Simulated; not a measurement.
Reactions of BH$_{5}$NSb, SMILES `N[BH][SbH2]`.

Program: an electronic-structure code. Geometries: PBE0-D4/def2-TZVP. ΔE: electronic, gas phase. CCSD(T)/CBS adds triple-zeta CCSD(T) − MP2 to the extrapolated MP2 energy (def2 sets, frozen cores). This one scheme is used for every species. Functionals use def2-TZVPP. Elements past krypton have def2 core potentials. For Ga, Ge, Sb outer-core shells are correlated without core-valence functions, which leaves a few kJ/mol of doubt a bond. Scalar relativity is left out up to krypton. Each species was taken in one conformer, which may not be the lowest. Close contacts that the SMILES don't draw, and that count in the energies: S···B 2.17 Å in `BC=S`.

```
                                                                             reaction  CCSD(T)/CBS(def2) (eV)
                                     `N[BH][SbH2]` + `CBCC` → `CB[CH2][SbH2]` + `CBN`                       ?
                                      `N[BH][SbH2]` + `BC=S` → `BBN` + `S=[CH][SbH2]`                    0.80
                               `N[BH][SbH2]` + `CC(C)CS` → `CC(C)BN` + `S[CH2][SbH2]`                    0.14
                        `N[BH][SbH2]` + `CB1[SiH2]S1` → `C[BH][SbH2]` + `NB1[SiH2]S1`                       ?
                                `N[BH][SbH2]` + `N[SiH3]` → `[SiH3][NH][SbH2]` + `BN`                    0.17
`N[BH][SbH2]` + `[OH][GeH]([Cl])[CH2]Cl` → `Cl[BH][SbH2]` + `[NH2][GeH]([OH])[CH2]Cl`                       ?
                                           `N[BH][SbH2]` + `OCF` → `NBOCF` + `[SbH3]`                   -1.06
                              `N[BH][SbH2]` + `[OH][GaH2]` → `[GaH2][O][SbH2]` + `BN`                    0.04
                                         `N[BH][SbH2]` + `N=CO` → `N=COBN` + `[SbH3]`                   -0.96
             `N[BH][SbH2]` + `B[SiH](Cl)O[SiH3]` → `B[SiH](Cl)BN` + `[SiH3][O][SbH2]`                    1.25
```

(1) Fill in the missing values. (Estimate.)

Largest T1 diagnostic: 0.021, for `BC=S`.

Results:

(1) The program gave: `N[BH][SbH2]` + `CBCC` → `CB[CH2][SbH2]` + `CBN`: -0.60 eV; `N[BH][SbH2]` + `CB1[SiH2]S1` → `C[BH][SbH2]` + `NB1[SiH2]S1`: +0.39 eV; `N[BH][SbH2]` + `[OH][GeH]([Cl])[CH2]Cl` → `Cl[BH][SbH2]` + `[NH2][GeH]([OH])[CH2]Cl`: +1.13 eV.

Wall-clock times of runs on species here (4 to 15 atoms): PBE0-D4/def2-TZVPP single point (29 runs), 0.35 to 17 s each on 2 to 4 threads, plus one NVIDIA H100 GPU for one of the runs; PBE0-D4/def2-TZVP relaxation (29 runs), 1.9 s to 2.1 min each on 2 to 4 threads, plus one NVIDIA H100 GPU for 2 of the runs; CCSD(T)/def2-TZVPP single point (29 runs), 2.1 s to 14 min each on 2 to 4 threads, plus one NVIDIA H100 GPU for 2 of the runs; PBE0-D4/def2-TZVP vibrational analysis (24 runs), 3.5 s to 8.1 min each on 2 to 4 threads. They ran on various AMD EPYC, Arm Neoverse and Intel Xeon processors (where recorded). Some hosts and some GPUs were shared, and the program was a development build.
